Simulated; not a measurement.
```yaml
crystal:
  periodic: [false, false, false]
  atoms:
    - {symbol: B, position_ang: [-0.769144, 1.248277, -0.113000]}
    - {symbol: C, position_ang: [-0.368077, -0.033360, 0.662377]}
    - {symbol: B, position_ang: [1.018975, -0.434946, 0.058780]}
    - {symbol: S, position_ang: [1.267192, -1.728429, -1.135723]}
    - {symbol: H, position_ang: [-1.614677, 1.215907, -0.959773]}
    - {symbol: H, position_ang: [-0.201200, 2.281459, 0.094296]}
    - {symbol: H, position_ang: [-0.161504, 0.237809, 1.706035]}
    - {symbol: H, position_ang: [-1.104274, -0.835599, 0.596347]}
    - {symbol: H, position_ang: [2.019685, 0.153028, 0.342578]}
    - {symbol: H, position_ang: [-0.003776, -2.155345, -1.248919]}
basis:
  gaussian: {orbitals: cc-pVDZ}
hamiltonian: {xc: {name: HF}}
correlation: {active_space: {window: {electrons: 6, orbitals: 2}}}
output: {forces: true}
```

```sh
$ dft run in.yaml --threads 2 --pin off --events-out ev --progress --plain --max-ram 4352MiB
```

Problem. How does the program answer? (Best estimate.)

Solution. The calculation gave: The run stopped with an error.
```
Functional definition: HF
846 factors; integrals over basis functions are off by at most 1.0e-3 eV
mean field evaluation 1: about -13284.5111 eV, gradient 2.5e1 eV
mean field evaluation 2: about -13284.6176 eV, gradient 2.5e1 eV
mean field evaluation 4: about -13286.7913 eV, gradient 2.9e0 eV
mean field evaluation 8: about -13286.8279 eV, gradient 1.7e-1 eV
mean field -13286.82818629 eV, -488.2819297106 hartree, gradient 7.3e-7 eV, S^2 0.000000; 0 other end points of the search recorded, 0 dependent functions left out
reference -13286.82818629 eV, -488.2819297106 hartree; 19, 19 occupied and 71, 71 virtual orbitals, 846 factors
Error: 6 electrons in 2 orbitals form no window around the highest filled level of the reference
```

The run that failed lasted 1.7 s of wall time on 2 threads of Intel Xeon at 2.5 GHz. The host was shared, and the program was a development build.
